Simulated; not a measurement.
Ligand exchange: Sc(CH3)3 + C3H6O2 → Sc(CH3)2(OH) + C4H8O

Species: Sc(CH3)3, singlet; C3H6O2 (propionic acid) `CCC(=O)O`, singlet; Sc(CH3)2(OH), singlet; C4H8O (2-butanone) `CCC(C)=O`, singlet. The partners trade CH3 for OH: Sc–CH3 and C–OH bonds give way to Sc–OH and C–CH3.

Shapes, held fixed at every level: PBE0-D4/def2-TZVP. Flexible molecules stand in one conformer, not always the lowest. Programs: an electronic-structure code. Electronic energies: no zero-point or thermal term.

```csv
level,kind,ΔE (kJ/mol),less CCSD(T)/def2-TZVPP
r2SCAN-D4/def2-TZVPP,meta-GGA,-137.2,+19.2
B3LYP-D4/def2-TZVPP,global hybrid,-147.7,+8.7
PBE0-D4/def2-TZVPP,global hybrid,-138.6,+17.8
wB97M-V/def2-TZVPP,range-separated hybrid,-145.4,+11.0
wB97X-V/def2-TZVPP,range-separated hybrid,-147.2,+9.2
MP2/def2-TZVPP,perturbation theory,-161.6,-5.2
CCSD/def2-TZVPP,coupled cluster or CI,-157.1,-0.7
CCSD(T)/def2-TZVPP,coupled cluster or CI,-156.4,0.0
```

The highest level, CCSD(T)/def2-TZVPP, gives ΔE = -156.4 kJ/mol; the levels span -161.6 to -137.2. The column of differences is taken from that level and isn't an error. No measured value is set beside it here. Outer-core shells of Sc are correlated in most correlated rows, in sets that cover them unevenly.

Time and hardware: 26 timed runs behind this (inputs of 11 to 13 atoms) took 2 s to 3.1 min of wall time each (median 6.5 s), on 4 threads of various Arm Neoverse and Intel Xeon processors. The hosts were shared, and the program was a development build.
